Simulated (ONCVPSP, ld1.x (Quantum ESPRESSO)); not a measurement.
Pseudopotentials across the periodic table

Generated with ld1.x 7.5 (TM, RRKJ, ultrasoft, PAW), atompaw 4.2 or ONCVPSP 4.0.1. The cutoff is in Ry: for ld1.x and atompaw files where the sum of valence levels is converged to 10 mRy in a Bessel basis, for ONCV files where the hardest occupied wave has 1 mHa per electron of residual kinetic energy. The error is the largest all-electron minus pseudo excitation energy over each file’s own four to seven test configurations (ionisations up to +4, promotions, holes and added fractions of an electron), all of which were solved. The labels leave out finer settings (local radius, basis sizes, second energies), which also bear on the numbers. Spin-polarised tests are not counted. The rows are a selection from randomly drawn settings: files with unsolved tests, undetermined cutoffs or missed reference levels are left out.

A true bound ghost makes a file unfit for plane-wave use even where its test errors are small: the radial tests pick states by their node count and pass the ghost by.

| element | potential | cutoff (Ry) | largest error (meV) | bound ghosts |
| --- | --- | --- | --- | --- |
| P | ONCV, PBE, scalar-relativistic, rc 1.70/1.95 (sp), local smoothed, core correction yes, reference 3s2 3p2, qcut 4.1/3.4, projectors 1/2 | 20 | +50 | none |
| Fe | ONCV, PBE, scalar-relativistic, rc 2.25/0.90/1.55 (spd), local smoothed, core correction yes, reference 3p6 3d6 4s2, qcut 2.9/7.4/12.2, projectors 2/3/2 | 97 | +120 | s |
| Zn | TM, PBEsol, non-relativistic, rc 1.65/2.30 (sp), local s, core correction yes, reference 4s2 4p0 | 12 | -241 | none |
| Sb | ONCV, BLYP, scalar-relativistic, rc 1.80/1.70/1.25 (spd), local smoothed, core correction yes, reference 4d10 5s2 5p3, qcut 2.9/4.3/9.9, projectors 2/2/2 | 84 | +60 | s, p |
| Pr | TM semilocal, PBE, scalar-relativistic, rc 3.90/4.20/2.85 (spd), local p, core correction yes, reference 5d1 6s2 6p0 | 10 | -135 | none |
| Fr | ONCV, Wu-Cohen, scalar-relativistic, rc 2.55/2.30/2.30 (spd), local d, core correction yes, reference 6s2 6p6 7s1, qcut 4.3/2.9/3.8, projectors 2/3/0 | 40 | -116 | none |

Problem. Fill in the row for O: ONCV, LDA (Perdew-Zunger), scalar-relativistic, rc 0.80/1.40 (sp), local smoothed, core correction yes, reference 2s2 2p3.75, qcut 8.3/9.8, projectors 2/2.

Solution. cutoff 75 Ry, largest error +147 meV, bound ghosts: none.

Problem. Fill in the row for I: ONCV, PBEsol, scalar-relativistic, rc 1.70/2.00 (sp), local smoothed, core correction no, reference 5s2 5p5, qcut 3.1/4.1, projectors 2/2.

Solution. cutoff 108 Ry, largest error -47 meV, bound ghosts: none.

Problem. Fill in the row for Ce: ONCV, LDA (Perdew-Zunger), scalar-relativistic, rc 2.90/3.10/2.90 (spd), local d, core correction no, reference 5s2 5p6 5d1 6s1.75 6p0.25, qcut 5.1/4.7/3.6, projectors 2/2/0.

Solution. cutoff 16 Ry, largest error -4.7 meV, bound ghosts: none.

Time and hardware: 9 timed runs behind this needed 1.7 to 6.8 s of wall time each (median 3.6 s), on one thread (processor not recorded).
